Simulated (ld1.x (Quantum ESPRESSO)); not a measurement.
# einsteinium: PAW pseudisation with PBE, scalar-relativistic reference atom.

```json
{"Element": "einsteinium (Es)", "Generator": "ld1.x (Quantum ESPRESSO) 7.5", "Type": "PAW", "Functional": "PBE", "Relativity": "scalar-relativistic", "Frozen core": "[Xe] 4f14 5d10", "Valence charge": "21", "Reference configuration": "5f11 6s2 6p6 6d0 7s2 7p0", "Partial waves": "6s (bound): rcut 1.65, rcutus 1.70 bohr; 7s (bound): rcut 1.65, rcutus 1.70 bohr; 6p (bound): rcut 2.25, rcutus 3.15 bohr; 7p (bound, empty): rcut 2.25, rcutus 3.15 bohr; 6d (bound, empty): rcut 2.05, rcutus 2.80 bohr; 6d channel at 1.1 Ry: rcut 2.05, rcutus 2.80 bohr; 5f (bound): rcut 1.10, rcutus 1.20 bohr; 5f channel at 1.75 Ry: rcut 1.10, rcutus 1.20 bohr", "Local potential": "all-electron potential smoothed inside 0.90 bohr (lloc = -1)", "Core correction": "a·sin(br)/r model core, default radius (core density twice the valence density)", "Augmentation charge": "BG, radius 0.80 bohr"}
```

All-electron outer shells of the reference configuration (PBE, scalar-relativistic, ld1.x):

```csv
shell,level (eV),outermost node (bohr),outermost maximum (bohr)
5p,-272.11,0.36,0.62
5d,-131.47,0.38,0.69
6s,-58.16,0.67,1.17
6p,-24.53,0.77,1.43
5f,-4.53,0.38,0.84
7s,-4.01,1.53,3.25
7p,-0.85,2.02,5.10
6d,-0.63,0.93,2.44
```

Results:

| Item | Value |
| --- | --- |
| Configuration tests | test run stopped at test 2 of 7 (negative rho) |
| Lowest eigenvalue of the overlap operator | -24.42 (d channel); it is negative, so in a basis up to 400 Ry S is not positive definite and the file is unfit for use |

The ghost test of this file was not conclusive. Its overlap operator is not positive definite in a basis up to 400 Ry (lowest eigenvalue s -0.01, p -1.64, d -24.42), so the file is unfit for use: the generalised eigenproblem breaks down once the basis is large enough, and its test numbers describe a broken file.

Generation and tests took about 2.4 s on one core of a shared server CPU.
